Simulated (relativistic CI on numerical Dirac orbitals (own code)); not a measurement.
# Line list: Forbidden lines, Og⁷⁹⁺

These numbers are calculated, not measured: Dirac-Coulomb-Breit CI, KLI orbitals optimised for each configuration, model QED, unscaled Slater integrals (own radial code, finite nucleus).

CI space (outside the closed core [Ar] 3d10): 4s2.4p6.4d3, 4s2.4p6.4d2.4f, 4s2.4p5.4d4, 4s2.4p5.4d3.4f, 4s.4p6.4d4, 4s.4p6.4d3.4f, 4s2.4p6.4d.4f.5s, 4s2.4p6.4d2.5s, 4s2.4p6.4d2.5p, 4s2.4p5.4d3.5s, 4s2.4p6.4d2.5d, 4s2.4p6.4d2.5f, 4s2.4p6.4d.5s.5p, 4s2.4p6.4d2.5g, 4s2.4p5.4d3.5p, 4s.4p6.4d2.4f.5s, 4s2.4p6.4d2.6s, 4p6.4d4.4f, 4s2.4p6.4d2.6p, 4s2.4p6.4d2.6f, 4s2.4p6.4d2.7s, 4s2.4p6.4d2.7p, 4s2.4p6.4d.4f2, 4s2.4p6.4f3, 4s2.4p5.4d.4f3, 4s.4p6.4d.4f3, 4s2.4p6.4f2.5s, 4s2.4p6.4d.5s2, 4s2.4p6.4f.5s2, 4s2.4p5.4d.4f.5s2, 4s.4p6.4d.4f.5s2, 4s2.4p6.4d.5p2, 4s2.4p6.4f.5p2, 4s2.4p5.4d.4f.5p2, 4s.4p6.4d.4f.5p2, 4s2.4p6.5s.5p2. Double excitations out of closed p, d and f shells are left out; levels of such configurations are missing from the list, as are those of other unlisted configurations, and high levels can miss mixing partners. These lack a partner that the ground configuration has and come out too high: 4s2.4p6.4d2.5p, 4s2.4p5.4d3.5s, 4s2.4p6.4d2.5d, 4s2.4p6.4d2.5f, 4s2.4p6.4d2.5g.

```csv
λ vac (Å),Lower,Upper,Type,A (s⁻¹),gf,Branching (%)
51.248,4s2.4p6.4d3 4F_5/2 [2],4s2.4p6.4d3 2D_3/2 [17],M1,8.89e+06,1.40e-05,14.9
52.115,4s2.4p6.4d3 4P_3/2 [3],4s2.4p6.4d3 2D_3/2 [17],M1,4.55e+06,7.41e-06,7.6
53.998,4s2.4p6.4d3 4F_7/2 [9],4s2.4p6.4d3 2D_5/2 [39],M1,2.28e+07,5.97e-05,14.0
54.363,4s2.4p6.4d3 2D_3/2 [1],4s2.4p6.4d3 2D_5/2 [7],M1,4.54e+06,1.21e-05,95.7
55.177,4s2.4p6.4d3 4F_5/2 [2],4s2.4p6.4d3 2F_7/2 [15],M1,1.89e+06,6.90e-06,4.9
55.916,4s2.4p6.4d3 4P_3/2 [11],4s2.4p6.4d3 2D_5/2 [39],M1,4.61e+07,1.30e-04,28.3
56.453,4s2.4p6.4d3 4P_5/2 [12],4s2.4p6.4d3 2D_5/2 [39],M1,3.95e+07,1.13e-04,24.2
57.068,4s2.4p6.4d3 2G_7/2 [5],4s2.4p6.4d3 2F_5/2 [16],M1,2.12e+07,6.21e-05,41.2
57.084,4s2.4p6.4d3 2H_9/2 [4],4s2.4p6.4d3 2F_7/2 [15],M1,1.20e+07,4.69e-05,31.2
57.185,4s2.4p6.4d3 4F_5/2 [2],4s2.4p6.4d3 4P_5/2 [12],M1,9.15e+06,2.69e-05,10.3
57.314,4s2.4p6.4d3 2G_7/2 [5],4s2.4p6.4d3 2F_7/2 [15],M1,1.64e+07,6.45e-05,42.5
57.746,4s2.4p6.4d3 4F_5/2 [2],4s2.4p6.4d3 4P_3/2 [11],M1,3.59e+07,7.18e-05,24.8
57.919,4s2.4p6.4d3 2D_5/2 [7],4s2.4p6.4d3 2D_3/2 [17],M1,4.48e+07,9.01e-05,75.0
57.932,4s2.4p6.4d3 4P_3/2 [11],4s2.4p6.4d3 2P_3/2 [38],M1,5.54e+07,1.12e-04,35.9
58.266,4s2.4p6.4d3 4P_3/2 [3],4s2.4p6.4d3 4P_5/2 [12],M1,5.23e+07,1.60e-04,58.7
58.459,4s2.4p6.4d2.4f 4I°_13/2 [115],4s2.4p6.4d2.4f 4I°_15/2 [228],M1,5.25e+07,4.30e-04,52.7
58.508,4s2.4p6.4d3 4P_5/2 [12],4s2.4p6.4d3 2P_3/2 [38],M1,4.91e+07,1.01e-04,31.8
58.557,4s2.4p6.4d3 2F_7/2 [15],4s2.4p6.4d3 2D_5/2 [39],M1,1.51e+07,4.66e-05,9.3
58.597,4s2.4p6.4d3 2P_1/2 [13],4s2.4p6.4d3 2P_3/2 [38],M1,3.82e+07,7.86e-05,24.7
58.612,4s2.4p6.4d3 4F_7/2 [9],4s2.4p6.4d3 4F_9/2 [37],M1,8.30e+07,4.28e-04,54.8
58.816,4s2.4p6.4d3 2F_5/2 [16],4s2.4p6.4d3 2D_5/2 [39],M1,2.58e+07,8.02e-05,15.8
58.849,4s2.4p6.4d3 4P_3/2 [3],4s2.4p6.4d3 4P_3/2 [11],M1,8.74e+07,1.82e-04,60.5
58.896,4s2.4p6.4d3 2H_9/2 [4],4s2.4p6.4d3 2H_11/2 [14],M1,3.00e+07,1.88e-04,99.3
59.145,4s2.4p5.4d4 4I°_13/2 [54],4s2.4p5.4d4 4I°_15/2 [155],M1,3.21e+07,2.69e-04,43.8
59.413,4s2.4p6.4d3 2D_3/2 [1],4s2.4p6.4d3 4P_1/2 [6],M1,2.39e+07,2.53e-05,98.0
59.420,4s2.4p6.4d3 4P_1/2 [6],4s2.4p6.4d3 2P_1/2 [13],M1,9.34e+07,9.88e-05,92.9
59.483,4s2.4p6.4d3 2G_7/2 [5],4s2.4p6.4d3 4P_5/2 [12],M1,3.31e+06,1.05e-05,3.7
59.808,4s2.4p6.4d3 4F_9/2 [10],4s2.4p6.4d3 4F_9/2 [37],M1,6.02e+07,3.23e-04,39.8
59.945,4s2.4p6.4d3 4F_5/2 [2],4s2.4p6.4d3 4F_7/2 [9],M1,1.11e+08,4.78e-04,80.0
60.043,4s2.4p5.4d4 2K°_15/2 [57],4s2.4p5.4d4 4I°_15/2 [155],M1,3.36e+07,2.90e-04,45.8
60.120,4s2.4p6.4d3 4P_1/2 [6],4s2.4p6.4d3 4P_3/2 [11],M1,1.55e+07,3.36e-05,10.7
60.709,4s2.4p6.4d3 2D_3/2 [1],4s2.4p6.4d3 4P_3/2 [3],M1,6.57e+07,1.45e-04,99.8
60.910,4s2.4p6.4d3 2H_9/2 [4],4s2.4p6.4d3 4F_9/2 [10],M1,5.28e+07,2.93e-04,63.8
61.172,4s2.4p6.4d3 2G_7/2 [5],4s2.4p6.4d3 4F_9/2 [10],M1,2.96e+07,1.66e-04,35.8
61.885,4s2.4p6.4d3 2H_11/2 [14],4s2.4p6.4d3 4F_9/2 [37],M1,5.90e+06,3.39e-05,3.9
61.929,4s2.4p6.4d3 2D_3/2 [1],4s2.4p6.4d3 4F_5/2 [2],M1,8.52e+07,2.94e-04,100.0
62.476,4s2.4p6.4d3 2G_7/2 [5],4s2.4p6.4d3 4F_7/2 [9],M1,2.70e+07,1.26e-04,19.5
62.610,4s2.4p5.4d4 2I°_13/2 [65],4s2.4p5.4d4 4I°_15/2 [155],M1,7.08e+06,6.66e-05,9.7
62.690,4s2.4p6.4d3 2D_5/2 [7],4s2.4p6.4d3 2F_5/2 [16],M1,2.84e+07,1.00e-04,55.2
62.988,4s2.4p6.4d3 2D_5/2 [7],4s2.4p6.4d3 2F_7/2 [15],M1,7.75e+06,3.69e-05,20.1
63.742,4s2.4p6.4d3 2D_3/2 [17],4s2.4p6.4d3 2D_5/2 [39],M1,1.29e+07,4.70e-05,7.9
64.005,4s2.4p6.4d2.4f 2K°_15/2 [126],4s2.4p6.4d2.4f 4I°_15/2 [228],M1,2.10e+07,2.07e-04,21.1
65.013,4s2.4p6.4d2.4f 2I°_11/2 [43],4s2.4p6.4d2.4f 4I°_13/2 [115],M1,6.16e+07,5.47e-04,7.3
65.618,4s2.4p6.4d3 2D_5/2 [7],4s2.4p6.4d3 4P_5/2 [12],M1,2.37e+07,9.20e-05,26.7
69.061,4s2.4p6.4d2.4f 2I°_13/2 [134],4s2.4p6.4d2.4f 4I°_15/2 [228],M1,2.39e+07,2.74e-04,24.0
```

Terms are leading LS components. Brackets give the number of a level in order of energy, since labels repeat. The list gives strong lines, with weight on those to low levels, among the lowest 400 of 9483 levels, so that lines to higher ones, which can be the strongest, are missing. Levels whose partners in the same complex of configurations lie outside the list can be far off, and so can their lines. Rates are taken at the computed energies, electric ones in the length gauge.

At this charge energies of transitions that change n are usually good to better than 1 %, and those within a shell (Δn = 0) to a few per cent.

LS names give the leading component of a level, which can be under half, so a name can repeat, a term be missing and a line seem to break the LS rules.

Run time: the calculation behind this took 14 s on one thread of Arm Neoverse V1. The host was shared with other jobs, which can slow a run.
